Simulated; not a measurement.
Reaction (redistribution): `O=C=N[Si](F)(F)F` + `[BH2][AlH2]` → `F[Si](F)(F)[AlH2]` + `BN=C=O`

Computed with an electronic-structure code on PBE0-D4/def2-TZVP structures; ΔE is electronic, products minus reactants. CCSD(T)/CBS is the MP2 limit (def2-TZVPP, def2-QZVPP) plus CCSD(T) − MP2 in def2-TZVPP, frozen cores. This one scheme is used for every species. DFT in def2-TZVPP. One conformer a species, not always the lowest.

CCSD(T)/CBS gives -8.5 kcal/mol.

(1) Another level gave -8.1 kcal/mol. Which?
A. r2SCAN0-D4/def2-TZVPP
B. revPBE/def2-TZVPP
C. B97M-V/def2-TZVPP
D. B2PLYP/def2-TZVPP

Largest T1 diagnostic among the species: 0.017.

## Answers

(1) A. r2SCAN0-D4 -8.1, B97M-V -6.9, B2PLYP -10.4, revPBE -14.4 kcal/mol.

From PBE to PBE0 (25 % exact exchange), in def2-TZVPP and without D4, ΔE moves by +3.1 kcal/mol. In def2-TZVPP, CCSD(T) changes the Hartree–Fock value by −3.3 kcal/mol (the triples alone add −1.0 kcal/mol) and MP2 changes it by −3.9 kcal/mol.

CCSD(T)/CBS has its own doubt, a few kJ/mol and more with outer-core shells, so smaller differences from it don't rank the levels.

Wall times of runs on species here (6 to 7 atoms): PBE0-D4/def2-TZVPP single point (4 runs), 0.65 to 3.4 s each on 2 to 4 threads; CCSD(T)/def2-QZVPP single point, 3.7 min on 2 threads. They ran on various AMD EPYC, Arm Neoverse and Intel Xeon processors (where recorded). Some hosts were shared, and the program was a development build.
